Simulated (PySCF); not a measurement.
Isomers of C5H11As, mass 146.008 u with the commonest isotopes. Computed with PBE0-D3(BJ)/def2-SVP geometry optimisation, gas phase in PySCF 2.14.0. One conformer each, none proved a minimum here; rigid rotors.

**Question.** Order these by rotational constant B, largest first.
A. `[CH2:1]=[CH:2][CH2:3][As:4]([CH3:5])[CH3:6]` with C1–C2–C3–As4 -102°, C2–C3–As4–C5 -164°
B. `[AsH2:1][CH2:2][CH:3]1[CH2:4][CH2:5][CH2:6]1` with H–As1–C2–C3 168° and 76°, As1–C2–C3–C4 170°
C. `[CH2:1]1[CH2:2][CH2:3][AsH:4][CH2:5][CH2:6]1` with C6–C1–C2–C3 -37°, C1–C2–C3–As4 68°, C2–C3–As4–C5 -28°, C3–As4–C5–C6 -35°
D. `[CH2:1]=[CH:2][C:3]([CH3:4])([CH3:5])[AsH2:6]` with C1–C2–C3–C4 -131°, C2–C3–As6–H 46° and -47°
E. `[CH2:1]=[C:2]([CH3:3])[CH2:4][AsH:5][CH3:6]` with C1–C2–C4–As5 104°, C2–C4–As5–C6 -76°

**Answer.** C (1907 MHz), D (1523 MHz), E (1426 MHz), A (1382 MHz), B (967.8 MHz).

**Question.** Order these by rotational constant C, largest first.
A. `[CH2:1]=[CH:2][CH2:3][As:4]([CH3:5])[CH3:6]` with C1–C2–C3–As4 -102°, C2–C3–As4–C5 -164°
B. `[CH2:1]=[CH:2][C:3]([CH3:4])([CH3:5])[AsH2:6]` with C1–C2–C3–C4 -131°, C2–C3–As6–H 46° and -47°
C. `[CH2:1]=[C:2]([CH3:3])[CH2:4][AsH:5][CH3:6]` with C1–C2–C4–As5 104°, C2–C4–As5–C6 -76°
D. `[AsH2:1][CH2:2][CH:3]1[CH2:4][CH2:5][CH2:6]1` with H–As1–C2–C3 168° and 76°, As1–C2–C3–C4 170°
E. `[CH2:1]1[CH2:2][CH2:3][AsH:4][CH2:5][CH2:6]1` with C6–C1–C2–C3 -37°, C1–C2–C3–As4 68°, C2–C3–As4–C5 -28°, C3–As4–C5–C6 -35°

**Answer.** E (1424 MHz), B (1360 MHz), A (1250 MHz), C (1200 MHz), D (899.4 MHz).

**Question.** Order these by out-of-plane moment Σ m c² = (Ia + Ib − Ic)/2, largest first.
A. `[CH2:1]=[CH:2][CH2:3][As:4]([CH3:5])[CH3:6]` with C1–C2–C3–As4 -102°, C2–C3–As4–C5 -164°
B. `[AsH2:1][CH2:2][CH:3]1[CH2:4][CH2:5][CH2:6]1` with H–As1–C2–C3 168° and 76°, As1–C2–C3–C4 170°
C. `[CH2:1]1[CH2:2][CH2:3][AsH:4][CH2:5][CH2:6]1` with C6–C1–C2–C3 -37°, C1–C2–C3–As4 68°, C2–C3–As4–C5 -28°, C3–As4–C5–C6 -35°
D. `[CH2:1]=[CH:2][C:3]([CH3:4])([CH3:5])[AsH2:6]` with C1–C2–C3–C4 -131°, C2–C3–As6–H 46° and -47°
E. `[CH2:1]=[C:2]([CH3:3])[CH2:4][AsH:5][CH3:6]` with C1–C2–C4–As5 104°, C2–C4–As5–C6 -76°

**Answer.** D (59.85 u·Å²), A (39.18 u·Å²), E (33.65 u·Å²), C (20.95 u·Å²), B (16.52 u·Å²).

```tsv
SMILES	point group	Ia (u·Å²)	Ib (u·Å²)	Ic (u·Å²)	κ	μa (D)	μb (D)	μc (D)
C1CC[AsH]CC1	–	131.71	264.97	354.79	-0.60	1.25	0.07	0.29
C=C(C)C[AsH]C	C1	134.02	354.45	421.16	-0.82	0.16	0.37	0.39
C=CC[As](C)C	C1	116.95	365.61	404.20	-0.91	0.53	0.10	1.03
C=CC(C)(C)[AsH2]	C1	159.46	331.88	371.64	-0.82	0.61	0.27	0.11
[AsH2]CC1CCC1	C1	72.75	522.20	561.90	-0.98	0.79	0.73	0.02
```

Time and hardware: 5 timed runs behind this (PBE0-D3(BJ)/def2-SVP geometry optimisation; inputs of 17 atoms) took 62 s to 1.9 min of wall time each (median 92 s), on one thread (processor not recorded).
